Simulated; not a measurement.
The numbers below are computed, except where a source is named.
No17+, configuration [Hg] 5f5.

Level of theory: Dirac Kohn-Sham, relativistic LDA (MacDonald-Vosko exchange, VWN5 correlation), spin-unpolarised, spherical densities, finite nucleus; open shells fill j = l - 1/2 first; Fermi nuclear charge, rms radius 5.9 fm (estimated from 0.836 A^(1/3) + 0.57 fm) (a radial shooting solver on a logarithmic mesh with Libxc functionals).

Energy parts (hartree):
total: -36550.4727
kinetic: 47494.9978
electron-nucleus: -95893.4647
Hartree: 12296.8461
exchange-correlation: -448.8519

Orbitals (lengths in bohr, moments of r in powers of bohr; <r^-3> diverges for s and p1/2):
\begin{tabular}{lrrrrr}
orbital & occ. & eigenvalue (hartree) & <r> & <1/r> & <r^-3> \\ \hline
1s1/2 & 2 & -5459.931 & 0.01169 & 148.4 & - \\
2s1/2 & 2 & -1073.572 & 0.04811 & 38.52 & - \\
2p1/2 & 2 & -1041.251 & 0.03829 & 38.59 & - \\
2p3/2 & 4 & -807.1241 & 0.04991 & 25.62 & 51140 \\
3s1/2 & 2 & -289.6137 & 0.1259 & 13.83 & - \\
3p1/2 & 2 & -274.4456 & 0.1174 & 13.77 & - \\
3p3/2 & 4 & -218.9647 & 0.1381 & 10.31 & 13300 \\
3d3/2 & 4 & -195.2227 & 0.1183 & 10.22 & 2399 \\
3d5/2 & 6 & -184.6548 & 0.1242 & 9.605 & 1728 \\
4s1/2 & 2 & -87.49716 & 0.2709 & 5.947 & - \\
4p1/2 & 2 & -80.36047 & 0.2673 & 5.846 & - \\
4p3/2 & 4 & -65.09845 & 0.3064 & 4.656 & 3727 \\
4d3/2 & 4 & -53.86218 & 0.2991 & 4.492 & 646.5 \\
4d5/2 & 6 & -51.16222 & 0.3101 & 4.273 & 451.3 \\
4f5/2 & 6 & -36.29702 & 0.2911 & 4.048 & 118.9 \\
4f7/2 & 8 & -35.53155 & 0.2964 & 3.966 & 109.6 \\
5s1/2 & 2 & -30.01659 & 0.5420 & 2.747 & - \\
5p1/2 & 2 & -26.98336 & 0.5549 & 2.643 & - \\
5p3/2 & 4 & -22.78143 & 0.6297 & 2.197 & 1032 \\
5d3/2 & 4 & -18.25918 & 0.6702 & 2.014 & 161.1 \\
5d5/2 & 6 & -17.59661 & 0.6922 & 1.932 & 111.6 \\
5f5/2 & 5 & -12.24338 & 0.7893 & 1.629 & 22.67 \\
5f7/2 & 0 & -12.10046 & 0.8002 & 1.603 & 20.87 \\
6s1/2 & 2 & -13.41041 & 1.029 & 1.360 & - \\
\end{tabular}

The highest occupied level is 5f5/2 at -333.16 eV. The electron density at the nucleus is 1.421e+07 e/bohr^3. The density falls to 0.001 e/bohr^3 at r = 2.03 bohr. For comparison, the ionisation energy in NIST's Atomic Spectra Database is 367 eV (theoretical). In exact Kohn-Sham theory the highest level is minus the ionisation energy, but local and semilocal functionals leave it too shallow, through self-interaction and a potential that decays too fast; potentials with the right tail come closer.

Beside tabulated values, note that spin-unpolarised runs miss the spin-polarisation part of the exchange energy of open shells.

The calculation behind this took 0.16 s of wall time on one thread (processor not recorded).
